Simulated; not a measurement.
Reactions of `OB(O)[Te][SiH3]`.

Gas-phase electronic energies from the program, PBE0-D4/def2-TZVP geometries. CBS: MP2 limit from def2 TZ/QZ plus the TZ coupled-cluster correction, frozen cores. This one scheme is used for every species. Functionals use def2-TZVPP. Elements past krypton have def2 core potentials. For Sc, Te outer-core shells are correlated without core-valence functions, which leaves a few kJ/mol of doubt a bond. Scalar relativity is left out up to krypton. One conformer a species, not always the lowest.

```
                                                                           reaction  CCSD(T)/CBS(def2) (kJ/mol)
     `OB(O)[Te][SiH3]` + `O[SiH](F)[SiH3]` → `F[SiH]([SiH3])O[SiH3]` + `OB(O)[TeH]`                         -35
                             `OB(O)[Te][SiH3]` + `CCS` → `CCSB(O)O` + `[SiH3][TeH]`                         -21
                                `OB(O)[Te][SiH3]` + `C=N` → `N=C[Te][SiH3]` + `OBO`                           ?
                 `OB(O)[Te][SiH3]` + `CC[SiH2]O` → `CC[SiH2]O[SiH3]` + `OB(O)[TeH]`                         -38
`OB(O)[Te][SiH3]` + `[OH][Sc]([OH])[OH]` → `[OH][Sc]([OH])[O][SiH3]` + `OB(O)[TeH]`                         -48
                           `OB(O)[Te][SiH3]` + `BBCC` → `OB(O)[TeH]` + `CCBB[SiH3]`                           ?
                                 `OB(O)[Te][SiH3]` + NH₃ → `NB(O)O` + `[SiH3][TeH]`                         -44
                    `OB(O)[Te][SiH3]` + `CC(=N)CCl` → `C[SiH2][Te]B(O)O` + `N=CCCl`                         -25
                              `OB(O)[Te][SiH3]` + CH₃OH → `COB(O)O` + `[SiH3][TeH]`                         -84
                        `OB(O)[Te][SiH3]` + `C#COCC` → `C#CO[SiH3]` + `CC[Te]B(O)O`                           ?
```

(1) Fill in the missing values. (Estimate.)

Largest T1 diagnostic: 0.016, for `[OH][Sc]([OH])[OH]`.

## Answers

(1) Computed: `OB(O)[Te][SiH3]` + `C=N` → `N=C[Te][SiH3]` + `OBO`: +57.7 kJ/mol; `OB(O)[Te][SiH3]` + `BBCC` → `OB(O)[TeH]` + `CCBB[SiH3]`: +72.5 kJ/mol; `OB(O)[Te][SiH3]` + `C#COCC` → `C#CO[SiH3]` + `CC[Te]B(O)O`: -63.1 kJ/mol.

Wall-clock times of runs on species here (4 to 15 atoms): PBE0-D4/def2-TZVPP single point (26 runs), 0.46 to 7.5 s each on 2 to 4 threads, plus one NVIDIA H100 GPU for 4 of the runs; PBE0-D4/def2-TZVP relaxation (26 runs), 2.4 s to 7.6 min each on 2 to 4 threads, plus one NVIDIA H100 GPU for 4 of the runs; CCSD(T)/def2-TZVPP single point (26 runs), 1.6 s to 12 min each on 2 to 4 threads, plus one NVIDIA H100 GPU for 5 of the runs; PBE0-D4/def2-TZVP vibrational analysis (17 runs), 7.5 s to 5 min each on 2 to 4 threads. They ran on various AMD EPYC, Arm Neoverse and Intel Xeon processors (where recorded). Some hosts and some GPUs were shared with other jobs. The program was a development build.
